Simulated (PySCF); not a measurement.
C3H6O, charge -1, doublet, at a GFN2-xTB geometry (a state made from the parent by changing its charge; the spin is typed, not shown lowest) (in this run its highest filled SCF level lies above zero, so its values depend strongly on the basis, on diffuse functions most of all). Base run: PySCF with M06/3-21G.

Geometry (Å):
```xyz
10

C     -1.2300    -0.0182    -0.7040
C     -0.0229     0.1639     0.2050
C      1.2887     0.1631    -0.5671
O     -0.0590    -0.2703     1.4441
H     -1.2256    -0.9784    -1.2646
H     -1.2788     0.7801    -1.4593
H     -2.1469     0.0086    -0.1140
H      2.1233     0.3160     0.1181
H      1.4819    -0.7836    -1.1175
H      1.3041     0.9660    -1.3189
```
Charge -1, spin multiplicity 2.
Orbitals are unrestricted.
All else is at PySCF's defaults.
Base energy -191.92754 Eh.

The base run was repeated with changes; each row names its change, and settings that it needs were set with it.

```json
[
 {"change": "base", "ΔE vs base (µEh)": "0.0", "grid points": "115288", "electrons on the grid": "32.99999"},
 {"change": "grids.level = 7", "ΔE vs base (µEh)": "0.6", "grid points": "647224", "electrons on the grid": "33.00000"},
 {"change": "grids.level = 1", "ΔE vs base (µEh)": "-188", "grid points": "35552", "electrons on the grid": "32.99993"},
 {"change": "grids.radi_method = delley", "ΔE vs base (µEh)": "7.3", "grid points": "124216", "electrons on the grid": "32.99999"},
 {"change": "grids.level = 5", "ΔE vs base (µEh)": "1.7", "grid points": "313152", "electrons on the grid": "33.00000"},
 {"change": "grids.atom_grid = (99, 590)", "ΔE vs base (µEh)": "5.8", "grid points": "324448", "electrons on the grid": "33.00000"},
 {"change": "small_rho_cutoff = 0", "ΔE vs base (µEh)": "0.0", "grid points": "115288", "electrons on the grid": "32.99999"},
 {"change": "grids.atom_grid = (150, 974)", "ΔE vs base (µEh)": "-0.1", "grid points": "810840", "electrons on the grid": "33.00000"},
 {"change": "grids.prune = dft.gen_grid.sg1_prune", "ΔE vs base (µEh)": "340", "grid points": "51240", "electrons on the grid": "32.99984"},
 {"change": "grids.atom_grid = (30, 110)", "ΔE vs base (µEh)": "9971", "grid points": "24624", "electrons on the grid": "33.00094"},
 {"change": "grids.level = 2", "ΔE vs base (µEh)": "56.7", "grid points": "77064", "electrons on the grid": "33.00000"}
]
```

Open shells are given as the SCF converged; they aren't shown to be the lowest states, and a large step between rows can be another state.
